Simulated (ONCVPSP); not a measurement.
# Plane-wave convergence, ONCV potential for Ho

ONCVPSP 4.0.1 input, shortened (lines: element, Z, core and valence counts, functional; n l f; lmax; l rc ep ncon nbas qcut; lloc lpopt rc5 dvloc0; l nproj debl; icmod fcfact rcfact), PBE, scalar-relativistic:

```
  Ho 67.00    9    4        4      upf
    1    0    2.00
    2    0    2.00
    2    1    6.00
    3    0    2.00
    3    1    6.00
    3    2   10.00
    4    0    2.00
    4    1    6.00
    4    2   10.00
    4    3   11.00
    5    0    2.00
    5    1    6.00
    6    0    1.50
    3
    0    1.72    0.00    3    7    5.50
    1    2.25    0.00    3    6    6.30
    2    2.25    0.31    4    7    4.30
    3    0.80    0.00    4    9   21.40
    4    5    0.65    4.00
    0    2    2.50
    1    3    1.90
    2    3    1.90
    3    2    2.40
    3    4.75    1.05
```

In the d channel the program set the typed energies aside and used 0.050, 1.950, 3.850 Ha.

Q: For each optimised wave give the share of its norm inside rc, the residual kinetic energy above qcut (Ha) and the cutoffs (Ha) for errors of 10, 1, 0.1 and 0.01 mHa per electron.

A:

```json
{"wave": "5s", "norm inside rc": "0.858", "residual KE": "1.6e-04", "10 mHa": "9.7", "1 mHa": "12.8", "0.1 mHa": "19.8", "0.01 mHa": "67.1"}
{"wave": "6s", "norm inside rc": "0.040", "residual KE": "5.8e-05", "10 mHa": "6.6", "1 mHa": "11.3", "0.1 mHa": "14.4", "0.01 mHa": "27.2"}
{"wave": "5p", "norm inside rc": "0.904", "residual KE": "3.1e-07", "10 mHa": "5.9", "1 mHa": "7.6", "0.1 mHa": "9.8", "0.01 mHa": "15.3"}
{"wave": "p projector 2", "norm inside rc": "0.112", "residual KE": "4.6e-07", "10 mHa": "5.4", "1 mHa": "7.3", "0.1 mHa": "13.1", "0.01 mHa": "16.4"}
{"wave": "p projector 3", "norm inside rc": "0.141", "residual KE": "8.5e-06", "10 mHa": "6.6", "1 mHa": "11.1", "0.1 mHa": "16.9", "0.01 mHa": "19.9"}
{"wave": "d projector 1", "norm inside rc": "0.113", "residual KE": "1.7e-04", "10 mHa": "5.0", "1 mHa": "7.5", "0.1 mHa": "10.0", "0.01 mHa": "28.5"}
{"wave": "d projector 2", "norm inside rc": "0.142", "residual KE": "3.8e-03", "10 mHa": "8.1", "1 mHa": "10.9", "0.1 mHa": "18.9", "0.01 mHa": "32.8"}
{"wave": "d projector 3", "norm inside rc": "0.151", "residual KE": "1.0e-02", "10 mHa": "9.3", "1 mHa": "12.1", "0.1 mHa": "22.1", "0.01 mHa": "48.0"}
{"wave": "4f", "norm inside rc": "0.582", "residual KE": "5.7e-05", "10 mHa": "167.2", "1 mHa": "192.3", "0.1 mHa": "216.5", "0.01 mHa": "not reached"}
{"wave": "f projector 2", "norm inside rc": "0.094", "residual KE": "4.1e-06", "10 mHa": "154.2", "1 mHa": "183.2", "0.1 mHa": "205.2", "0.01 mHa": "223.2"}
```

The occupied waves need 192 Ha and 216 Ha for 1 and 0.1 mHa. Note: ghosts flagged at negative energy: s at -625.6 eV, p at -120.2 eV; GHOST(+) flagged for s at 153.4 eV, d at 205.6 eV. A true bound ghost makes a file unfit for plane-wave use. Tests left out (the all-electron energies of this program are off by 10 to 40 meV for near-neutral 4f atoms).

The ONCVPSP run behind this took 6.6 s (wall time) on one thread (processor not recorded).
